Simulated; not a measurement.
Input:

Input:
```yaml
crystal:
  periodic: [false, false, false]
  atoms:
    - {symbol: C, position_ang: [-2.03777160, -0.16937816, 0.02863602]}
    - {symbol: C, position_ang: [-0.80155869, 0.24959402, -0.78959506]}
    - {symbol: C, position_ang: [0.41194753, -0.59836031, -0.56218718]}
    - {symbol: C, position_ang: [1.40738607, -0.23961307, 0.32359163]}
    - {symbol: O, position_ang: [1.50773531, 0.79975492, 1.04096261]}
    - {symbol: H, position_ang: [-2.32798233, -1.19876945, -0.20612753]}
    - {symbol: H, position_ang: [-2.90571636, 0.47960169, -0.16174131]}
    - {symbol: H, position_ang: [-1.80316366, -0.12924215, 1.09445665]}
    - {symbol: H, position_ang: [-0.54746423, 1.27900230, -0.51459585]}
    - {symbol: H, position_ang: [-1.08846548, 0.26583824, -1.85317233]}
    - {symbol: H, position_ang: [0.49335769, -1.55348122, -1.07510310]}
    - {symbol: H, position_ang: [2.23753221, -0.99444365, 0.38591000]}
basis:
  gaussian:
    orbitals: def2-TZVP
hamiltonian:
  xc: b3lyp
  dispersion: d3bj
total_charge: -1
phonons: {temperatures: {t_min: 298.15, t_max: 298.15, t_step: 100}}
```

Which total energy does the run end on?

-231.97444 Eh (B3LYP-D3(BJ)/def2-TZVP). The basis has 197 functions. The run takes roughly 7 core-minutes.
